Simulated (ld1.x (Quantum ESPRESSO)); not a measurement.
**LDA (PZ) PAW dataset for uranium, scalar-relativistic all-electron reference.**

ld1.x (Quantum ESPRESSO) 7.5 was run on this input:

```
&input
   title='U', zed=92., rel=1, dft='PZ', iswitch=3,
   config='[Rn] 5f3 6d1 7s1 7p0',
   nld=4, rlderiv=4.45, eminld=-6.0, emaxld=5.0, deld=0.02
 /
 &inputp
   pseudotype=3, lpaw=.true., tm=.true., lloc=-1, rcloc=2.40,
   nlcc=.false.,
   which_augfun='PSQ', rmatch_augfun_nc=.true.,
   file_pseudopw='U.UPF', file_wfcaegen='ae.wfc', file_wfcncgen='nc.wfc', file_beta='beta', file_chi='chi', file_wfcusgen='us.wfc'
 /
8
6S  1  0   2.00   0.00  1.85  2.10  0.0
7S  2  0   1.00   0.00  1.85  2.10  0.0
6P  2  1   6.00   0.00  2.60  3.25  0.0
7P  3  1   0.00   0.00  2.60  3.25  0.0
6D  3  2   1.00   0.00  3.30  4.10  0.0
6D  3  2   0.00   0.05  3.30  4.10  0.0
5F  4  3   3.00   0.00  0.85  1.15  0.0
5F  4  3   0.00  -0.10  0.85  1.15  0.0
 &test
   configts(1)='5f3 6s2 6p6 6d1 7s1 7p0'
 /
```

Command:

```bash
ld1.x < U.in > U.out
```

Resulting log (shortened: banner, matrices, multipoles, cross overlaps and the repeated all-electron block are left out):

```
[... start of the log left out ...]

     ------------------------ End of All-electron run ------------------------

     --------------------- Generating PAW atomic setup --------------------

      Generating local potential from pseudized AE potential:
      Matching radius rcloc =   2.4000

      Local pseudo, rcloc= 2.407 Estimated cut-off energy=     4.18 Ry

      Computing core charge for PAW:

       r > 1.14 : true rho core
       r < 1.14 : rho core = a sin(br)/r    a=  20.79  b=   2.36

      Integrated core pseudo-charge :  12.97
      Wfc-us  6S rcutus= 2.124  Estimated cut-off energy=    12.03 Ry
      Wfc-us  7S rcutus= 2.124  Estimated cut-off energy=    23.40 Ry
      Wfc-us  6P rcutus= 3.249  Estimated cut-off energy=     8.36 Ry
      Wfc-us  7P rcutus= 3.249  Estimated cut-off energy=    15.69 Ry
      Wfc-us  6D rcutus= 4.068  Estimated cut-off energy=     7.15 Ry
      Wfc-us  6D rcutus= 4.068  Estimated cut-off energy=    12.66 Ry
      Wfc-us  5F rcutus= 1.137  Estimated cut-off energy=   118.44 Ry
      Wfc-us  5F rcutus= 1.137  Estimated cut-off energy=   119.72 Ry

     Required augmentation: PSQ   radius:    4.100000

     Q pseudized with Bessel functions
     Expected ecutrho=     718.5308 due to l1=  3   l2=  3

 %%%%%%%%%%%%%%%%%%%%%%%%%%%%%%%%%%%%%%%%%%%%%%%%%%%%%%%%%%%%%%%%%%%%%%%%%%%%%%
     Error in routine new_paw_hamiltonian (1):
     negative rho
 %%%%%%%%%%%%%%%%%%%%%%%%%%%%%%%%%%%%%%%%%%%%%%%%%%%%%%%%%%%%%%%%%%%%%%%%%%%%%%

     stopping ...
```

The run stopped because the spherical valence density built from the smooth waves and the augmentation charge turned negative at some radius.

The run took about 0.24 s on one core of a shared server CPU.
